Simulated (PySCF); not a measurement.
## One molecule, a ladder of functionals, a line

Molecule: SMILES Cl[B](Cl)[GeH3], BCl2GeH3.

Molfile (atoms numbered from 1):
```
BCl2GeH3
     RDKit          3D

  7  6  0  0  0  0  0  0  0  0999 V2000
    1.8685    1.6096   -0.1885 Cl  0  0  0  0  0  0  0  0  0  0  0  0
    1.1259    0.0291   -0.1399 B   0  0  0  0  0  0  0  0  0  0  0  0
    2.1511   -1.3788   -0.2949 Cl  0  0  0  0  0  0  0  0  0  0  0  0
   -0.9127   -0.2008    0.1220 Ge  0  0  0  0  0  4  0  0  0  0  0  0
   -1.1778   -0.7654    1.5315 H   0  0  0  0  0  0  0  0  0  0  0  0
   -1.4698   -1.2098   -0.8989 H   0  0  0  0  0  0  0  0  0  0  0  0
   -1.6621    1.1346   -0.0225 H   0  0  0  0  0  0  0  0  0  0  0  0
  1  2  1  0
  2  3  1  0
  2  4  1  0
  4  5  1  0
  4  6  1  0
  4  7  1  0
M  END
```

GIAO shieldings (ppm, equivalent atoms averaged) in PySCF 2.14.0 with density-fitted response routines on the PBE0-D3(BJ)/def2-SVP geometry, basis pcSseg-2, gas phase, non-relativistic:

```tsv
functional	exact exchange (%)	σ(Cl1/Cl3)	σ(B2)	σ(Ge4)
BLYP	0	501.9	6.6	1575.2
BP86	0	504.5	12.0	1592.4
PBE	0	501.3	10.7	1604.1
B3LYP	20	539.5	10.8	1614.0
mPW1PW91	25	551.3	15.9	1642.8
BHandHLYP	50	592.2	18.0	1670.5
HF	100	672.1	33.5	1760.5
```

(1) Fit each shielding as a line in the percentage of exact exchange.

(2) What does the line predict for PBE0 (25 %), and what does the run give?

## Answers

(1) σ(Cl1/Cl3) = 504.4 + 1.70 x (rms 2.7 ppm); σ(B2) = 8.9 + 0.23 x (rms 2.2 ppm); σ(Ge4) = 1589.9 + 1.69 x (rms 9.6 ppm). The functionals also differ in their semilocal parts, which the line can't hold; Hartree–Fock has no correlation at all.

(2) σ(Cl1/Cl3): 546.9 predicted, 549.7 computed; σ(B2): 14.7 predicted, 15.8 computed; σ(Ge4): 1632.2 predicted, 1650.8 computed ppm.

Time and hardware: 8 timed runs behind this (inputs of 7 atoms) took 14 to 26 s of wall time each (median 22 s), on one thread of Arm Neoverse V1 or Arm Neoverse V2 (where recorded). Among them: HF/pcSseg-2 NMR shielding, 14 s; B3LYP/pcSseg-2 NMR shielding, 19 s; mPW1PW91/pcSseg-2 NMR shielding, 22 s; BP86/pcSseg-2 NMR shielding, 22 s; PBE0/pcSseg-2 NMR shielding, 23 s; PBE/pcSseg-2 NMR shielding, 26 s. The times give a sense of scale, and aren't a controlled comparison. Some hosts were shared, so the times are rough.
